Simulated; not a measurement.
The berkelium ion Bk3+, 94 electrons, occupied as [Hg] 5f8 6p4 7s2 (not the ground configuration).

All-electron calculation, scalar-relativistic Kohn-Sham, r2SCAN, spin-polarised, spherical densities, finite nucleus; open shells are filled with parallel spins first (spin-orbit coupling, left out, can overturn this in heavy ions); meta-GGA in the generalised Kohn-Sham scheme; Fermi nuclear charge, rms radius 5.82 fm (estimated from 0.836 A^(1/3) + 0.57 fm). Program: a radial shooting solver on a logarithmic mesh with Libxc functionals.

Energy parts (Ry):
| part | energy |
|---|---|
| total | -64097.1291 |
| kinetic | 77092.6763 |
| electron-nucleus | -163570.5900 |
| Hartree | 23418.7450 |
| exchange-correlation | -1037.9605 |

Orbitals (lengths in bohr, moments of r in powers of bohr):
orbital  occ.  eigenvalue (Ry)      <r>
1s up       1        -9719.542  0.01260
1s down     1        -9719.531  0.01260
2s up       1        -1860.297  0.05283
2s down     1        -1860.294  0.05283
2p up       3        -1516.070  0.04999
2p down     3        -1516.063  0.04999
3s up       1        -480.9252   0.1364
3s down     1        -480.8376   0.1364
3p up       3        -386.2574   0.1419
3p down     3        -386.1642   0.1419
3d up       5        -310.3894   0.1295
3d down     5        -310.3168   0.1295
4s up       1        -128.9964   0.2937
4s down     1        -128.9487   0.2938
4p up       3        -98.03589   0.3184
4p down     3        -98.00339   0.3184
4d up       5        -69.01218   0.3296
4d down     5        -68.97178   0.3296
4f up       7        -39.16840   0.3215
4f down     7        -39.08971   0.3215
5s up       1        -31.61701   0.6041
5s down     1        -31.36090   0.6021
5p up       3        -21.88810   0.6817
5p down     3        -21.55062   0.6789
5d up       5        -12.12223   0.7895
5d down     5        -11.71316   0.7851
5f up       7         -3.16365    1.113
5f down     1         -2.71258    1.131
6s up       1         -6.95060    1.297
6s down     1         -6.44144    1.305
6p up       3         -4.46362    1.565
6p down     1         -4.03270    1.610
6d up       0         -2.14775    2.163
6d down     0         -1.93216    2.325
6f up       0         -0.66933    3.702
6f down     0         -0.66540    4.032
7s up       1         -2.01471    2.883
7s down     1         -1.96402    2.962
7p up       0         -1.41467    3.427
7p down     0         -1.37978    3.517

The highest occupied level is 7s down at -26.722 eV. The configuration is held as typed, so some empty levels lie below it. Summed over all electrons, <r^2> = 60.81 bohr^2, which gives a Langevin (diamagnetic) susceptibility term of -48.2 x 10^-6 cm^3/mol. The density falls to 0.001 e/bohr^3 at r = 4.33 bohr.

The run behind this took 0.33 s of wall time on one thread (processor not recorded).
